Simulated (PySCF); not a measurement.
Compound: [W(NCO)(CO)5]-, C₆NO₆W (charge -1 and singlet state).
Geometry (PBE0-D3(BJ)/def2-SVP, Å), atoms numbered from 1 in this order:
```xyz
14
C6NO6W angstrom
W      0.0027    0.0022   -0.3043
N      0.0045    0.0007    1.8698
C     -0.0125   -0.0158    3.0574
O     -0.0272   -0.0307    4.2550
C     -0.0015   -0.0022   -2.2963
O     -0.0046   -0.0086   -3.4607
C      2.0625   -0.0195   -0.3501
O      3.2095   -0.0344   -0.4433
C     -2.0573    0.0220   -0.3389
O     -3.2050    0.0343   -0.4220
C      0.0211    2.0616   -0.3404
O      0.0307    3.2097   -0.4191
C     -0.0160   -2.0579   -0.3391
O     -0.0264   -3.2053   -0.4250
```

Computed at PBE0/pcSseg-1 (def2-TZVP on W) (PySCF, non-relativistic but for the core potentials past Kr), with Q(14N) = 0.02044 b, Q(17O) = −0.0256 b: N2, 14N (I = 1): χzz = 0.948 MHz, η = 0.000; O4, 17O (I = 5/2): χzz = -6.326 MHz, η = 0.000; O6, 17O (I = 5/2): χzz = -0.451 MHz, η = 0.012; O8, 17O (I = 5/2): χzz = 0.941 MHz, η = 0.648; O10, 17O (I = 5/2): χzz = 0.946 MHz, η = 0.620.

Problem. Where would the pure quadrupole (NQR) lines of 14N at N2 fall for the rigid, isolated species?

Solution. From ν± = (3/4)|χ|(1 ± η/3) and ν0 = |χ|η/2: ν+ 0.711 MHz, ν− 0.711 MHz (nitrogen bonded to C and W).

Problem. Find the zero-field quadrupole resonance frequencies of 17O at O4.

Solution. From the eigenvalues of H = χ/[4I(2I − 1)] × [3Iz² − I(I + 1) + η(Ix² − Iy²)], steps between neighbouring levels, labelled as for η = 0: ±1/2↔±3/2 0.949 MHz, ±3/2↔±5/2 1.898 MHz (oxygen bonded to C).

Problem. Find the zero-field quadrupole resonance frequencies of 17O at O6.

Solution. From the eigenvalues of H = χ/[4I(2I − 1)] × [3Iz² − I(I + 1) + η(Ix² − Iy²)], steps between neighbouring levels, labelled as for η = 0: ±1/2↔±3/2 0.068 MHz, ±3/2↔±5/2 0.135 MHz (oxygen bonded to C).

Problem. Where would the pure quadrupole (NQR) lines of 17O at O8 fall for the rigid, isolated species?

Solution. From the eigenvalues of H = χ/[4I(2I − 1)] × [3Iz² − I(I + 1) + η(Ix² − Iy²)], steps between neighbouring levels, labelled as for η = 0: ±1/2↔±3/2 0.195 MHz, ±3/2↔±5/2 0.264 MHz (oxygen bonded to C).

Problem. Find the zero-field quadrupole resonance frequencies of 17O at O10.

Solution. From the eigenvalues of H = χ/[4I(2I − 1)] × [3Iz² − I(I + 1) + η(Ix² − Iy²)], steps between neighbouring levels, labelled as for η = 0: ±1/2↔±3/2 0.192 MHz, ±3/2↔±5/2 0.266 MHz (oxygen bonded to C).

In a crystal, neighbours and librations shift these lines. Atoms past krypton carry effective core potentials; spin–orbit coupling is left out. The pcSseg-1 basis has no diffuse functions, a weakness for an anion. The basis is small and wasn't made for field gradients, so the couplings can be 20 % off.

Cost: the PBE0/pcSseg-1 W:def2-TZVP NMR shielding run behind this (14 atoms in its input) took 2.8 min of wall time on one thread of Intel Xeon Platinum 8259CL, with a peak memory of 1.5 GiB. The host was shared with other jobs.
